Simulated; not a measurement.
methylammonium (SMILES C[NH3+]) moved off its minimum; all values from the program, cores frozen in correlated methods.
(charge 1, multiplicity 1)
```xyz
8

C     -0.8094     0.0914    -0.0106
N      0.6999    -0.1149     0.0064
H     -1.2388    -0.5417    -0.7876
H     -0.9940     1.1884    -0.2925
H     -1.1949    -0.1119     0.9732
H      0.9273    -1.0625     0.2728
H      1.1384     0.4765     0.6745
H      1.0740     0.0961    -0.8941
```

Forces at r2SCAN/def2-TZVPP (eV/Å):

```
atom      Fx      Fy      Fz
----  ------  ------  ------
C1     0.089   1.898  -0.898
N2    -1.523  -0.428   0.144
H3     0.090  -0.061   0.243
H4     0.271  -1.631   0.499
H5    -0.153  -0.155   0.239
H6     0.170  -0.528  -0.121
H7     0.497   0.867   0.798
H8     0.559   0.038  -0.903
```

Question: Give the forces (eV/Å) and the total energy at CCSD(T)/cc-pVTZ.

Answer: 
| atom | Fx | Fy | Fz |
|---|---|---|---|
| C1 | 0.058 | 1.915 | -0.905 |
| N2 | -1.508 | -0.439 | 0.152 |
| H3 | 0.093 | -0.072 | 0.240 |
| H4 | 0.280 | -1.626 | 0.499 |
| H5 | -0.150 | -0.163 | 0.248 |
| H6 | 0.167 | -0.528 | -0.125 |
| H7 | 0.498 | 0.875 | 0.802 |
| H8 | 0.561 | 0.039 | -0.912 |
Energy -96.0524 hartree.
